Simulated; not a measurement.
Z-matrix (Å, degrees):
```
Si
Si 1 2.3466
Si 1 2.3502 2 109.20
Si 1 2.3502 2 108.92 3 119.74
Si 1 2.3504 2 109.50 4 119.88
Si 2 2.3561 1 110.81 3 -175.19
N 6 1.7625 2 105.45 1 170.25
H 7 1.0256 6 117.39 2 -172.54
H 7 1.0260 8 109.51 6 135.92
Si 2 2.3569 1 110.49 3 -55.86
H 10 1.5105 2 109.38 1 175.87
Si 10 2.3564 11 110.08 2 -119.63
H 12 1.5036 10 111.74 11 49.76
H 12 1.5110 13 108.01 10 119.16
Si 3 2.3584 1 109.21 2 -176.97
H 15 1.5118 3 109.06 1 176.56
Si 5 2.3585 1 109.38 2 63.67
H 17 1.5118 5 108.92 1 176.41
Si 17 2.3582 18 109.52 5 -119.98
H 19 1.5040 17 111.99 18 49.75
H 19 1.5110 20 107.91 17 118.94
Si 15 2.3585 16 109.62 3 -120.17
H 22 1.5042 15 111.99 16 49.72
H 22 1.5110 23 107.88 15 118.66
Si 4 2.3586 1 109.15 2 -176.18
H 25 1.5118 4 109.06 1 176.73
Si 5 2.3586 1 108.97 2 -176.52
H 27 1.5118 5 109.06 1 176.87
Si 2 2.3587 1 109.29 3 64.13
H 29 1.5140 2 108.84 1 176.49
Si 29 2.3579 30 109.39 9 -144.42
H 31 1.5040 29 111.93 30 49.67
H 31 1.5110 32 107.90 29 118.97
Si 25 2.3587 26 109.53 4 -119.90
H 34 1.5040 25 111.91 26 49.80
H 34 1.5109 35 107.87 25 118.71
Si 5 2.3588 1 109.32 2 -56.02
H 37 1.5121 5 108.73 1 176.30
Si 37 2.3566 38 109.54 5 -119.65
H 39 1.5038 37 112.28 38 50.13
H 39 1.5109 40 107.93 35 -158.60
Si 4 2.3590 1 109.37 2 63.99
H 42 1.5117 4 108.83 1 176.37
Si 42 2.3589 43 109.05 4 -119.19
H 44 1.5048 42 111.68 43 48.16
H 44 1.5126 45 107.41 13 -155.98
Si 27 2.3590 28 109.47 5 -120.28
H 47 1.5042 27 112.01 28 49.92
H 47 1.5110 48 107.85 27 118.62
Si 3 2.3592 1 109.40 2 62.96
H 50 1.5119 3 108.76 1 176.16
Si 50 2.3584 51 109.72 3 -120.38
H 52 1.5045 50 111.77 51 49.60
H 52 1.5111 53 107.77 32 -159.33
Si 3 2.3593 1 109.20 2 -57.03
H 55 1.5117 3 108.94 1 176.83
Si 55 2.3584 56 109.54 3 -120.26
H 57 1.5041 55 111.96 56 50.07
H 57 1.5109 58 107.89 48 -160.11
Si 4 2.3593 1 109.25 2 -55.93
H 60 1.5120 4 108.74 1 176.71
Si 60 2.3582 61 109.51 4 -119.54
H 62 1.5043 60 111.91 61 49.91
H 62 1.5109 63 107.89 23 -158.66
Si 37 2.3649 38 110.63 5 127.41
H 65 1.5062 37 112.17 38 -49.65
H 65 1.5133 66 107.03 20 -157.17
```
Charge 0, spin multiplicity 1.

**Question.** Give the HOMO, dipole moment, vertical ionisation energy (Delta-SCF), total energy, vertical electron affinity (Delta-SCF), LUMO and HOMO–LUMO gap at the level the program with PBE0-D3(BJ)/def2-SVP // PBE-D3(BJ)/def2-SVP.

**Answer.** 
```json
{
  "HOMO": "-6.75 eV",
  "dipole_moment": "1.72 D",
  "vertical ionisation energy (Delta-SCF)": "7.76 eV",
  "total_energy": "-230390.76 eV",
  "vertical electron affinity (Delta-SCF)": "0.90 eV",
  "LUMO": "-1.77 eV",
  "HOMO–LUMO gap": "4.98 eV"
}
```
